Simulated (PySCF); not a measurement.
C2H5AlBrClO (SMILES CC[O][Al]([Cl])[Br]), singlet, geometry from GFN2-xTB (such geometries of metal compounds can be far from the true shape).

The PySCF input:
```python
from pyscf import gto, scf, mcscf
import numpy

mol = gto.Mole()
mol.atom = '''
    Al   -0.13379027   -0.36557305    0.32108786
    Cl   -0.04748807   -2.06950185    1.40663086
    Br    1.34463773    1.29912654    0.63002642
    O    -1.27579222   -0.08551371   -0.81906273
    C    -2.17758999    0.13683189   -1.86913300
    C    -1.79729796   -0.68192487   -3.09308895
    H    -3.18069969   -0.14014215   -1.52601563
    H    -2.17140780    1.20511779   -2.11322931
    H    -1.79977346   -1.74172276   -2.84748394
    H    -2.50752102   -0.49944090   -3.89480756
    H    -0.80068247   -0.40459254   -3.43042185
'''
mol.basis = 'sto-3g'
mol.verbose = 3
mol.build()

mf = scf.RHF(mol)
mf.kernel()
mc = mcscf.CASSCF(mf, 2, 2)
mc.kernel()
occ = numpy.linalg.eigvalsh(mc.fcisolver.make_rdm1(mc.ci, mc.ncas, mc.nelecas))[::-1]
ss = mc.fcisolver.spin_square(mc.ci, mc.ncas, mc.nelecas)[0]
print('natural occupations', occ.round(4), ' <S^2>', round(ss, 4))
```

Problem. Give the number of basis functions at the level CASSCF(2,2)/STO-3G run with PySCF.

Solution. 56

Problem. Predict the SCF-reference Mulliken (on the basis functions themselves) charges in atom order from CASSCF(2,2)/STO-3G.

Solution. Al1 1.18, Cl2 -0.47, Br3 -0.34, O4 -0.54, C5 0.05, C6 -0.19, H7 0.05, H8 0.05, H9 0.06, H10 0.07, H11 0.06

Problem. What is the computed SCF-reference HOMO energy (CASSCF(2,2)/STO-3G)?

Solution. -8.38 eV

Problem. What total energy does CASSCF(2,2)/STO-3G give?

Solution. -3390.0449 Eh

Problem. What SCF-reference dipole moment does CASSCF(2,2)/STO-3G give?

Solution. 2.92 D

Problem. Give the nuclear repulsion energy at the level CASSCF(2,2)/STO-3G.

Solution. 553.0174 Eh
